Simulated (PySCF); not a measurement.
## How methods differ on the ionisation energy of Cf⁹⁶⁺

Cf⁹⁶⁺ 1s2 (1S) → Cf⁹⁷⁺ 1s1 (2S), as a difference of total energies. All numbers are calculated (PySCF 2.14, no relativity, point nucleus, in an uncontracted even-tempered set (15 s from 380 bohr⁻², ratio 2.2; 7 p from 570 bohr⁻², ratio 2.4; 4 d from 1700 bohr⁻², ratio 2.4; 3 f from 2600 bohr⁻², ratio 2.4; 3 g from 3900 bohr⁻², ratio 2.4)). Correlated levels: nothing frozen; virtual orbitals above 40 to 60 times the deepest correlated orbital energy dropped. The calculations carry no spin-orbit coupling.

| method | ionisation energy (eV) | difference from reference (eV) |
| --- | --- | --- |
| UHF | 129005.3 | -21587.7 |
| LDA | 128894.7 | -21698.3 |
| PBE | 128989.4 | -21603.6 |
| PBE0 | 128993.6 | -21599.4 |
| r2SCAN | 129006.7 | -21586.3 |
| PW91 | 128992.6 | -21600.4 |
| revPBE | 129001.5 | -21591.5 |
| MP2 (all electrons) | 129006.6 | -21586.4 |
| SCS-MP2 (all electrons) | 129006.8 | -21586.2 |

Reference: 150593 ± 5 eV (theoretical estimate listed by NIST; NIST Atomic Spectra Database, ionization energies).

The gap to the reference is mostly relativistic.
